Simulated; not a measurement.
Spin states of FeH2, started bent 150. Each multiplicity (1, 3, 5, 7) was relaxed separately, from its own r2SCANh/def2-TZVP geometry; that of the singlet:

```xyz
3

Fe     0.0024    -0.0412    -0.5637
H      1.2902     0.0012     0.2889
H     -1.2926     0.0399     0.2747
```

Charge 0. Energies are electronic, without zero-point terms. Only these multiplicities were tried. The multiplicity alone is fixed; the spatial state is the one that the search reached.

Results with frozen-core CCSD(T)/def2-TZVP (restricted for the singlet, unrestricted otherwise):

| state | ΔE (kcal/mol) | <S²> of the reference | point group | bonding | Hessian |
|---|---|---|---|---|---|
| singlet | 67.2 | 0.00 | C2v | same bonds, bent, 105° | minimum |
| triplet | 25.7 | 3.01 | D∞h | same bonds, linear | minimum |
| quintet | 0.0 | 6.03 | D∞h | same bonds, linear | minimum |
| septet | 57.1 | 12.02 | C2v | same bonds, bent, 85° | minimum |

- singlet: distances Fe1–H2 1.509 Å, Fe1–H3 1.509 Å; angles at Fe1 105°.
- triplet: distances Fe1–H2 1.656 Å, Fe1–H3 1.656 Å; angles at Fe1 180°.
- quintet: distances Fe1–H2 1.655 Å, Fe1–H3 1.655 Å; angles at Fe1 180°.
- septet: distances Fe1–H2 1.656 Å, Fe1–H3 1.656 Å; angles at Fe1 85°.

Frozen core orbitals: 5, fewer than the noble-gas cores hold.
singlet: The log notes that the restricted HF determinant, a minimum among restricted ones, is lowered by spin polarisation, as is common in HF with low-lying triplets, stretched bonds or diradicals.
singlet: The T1 diagnostic is 0.068, a warning sign for a single-reference method.
triplet: <S²> of the reference determinant is 3.01 against 2.00 for a pure state, so the energy is that of a mixture of spin states.
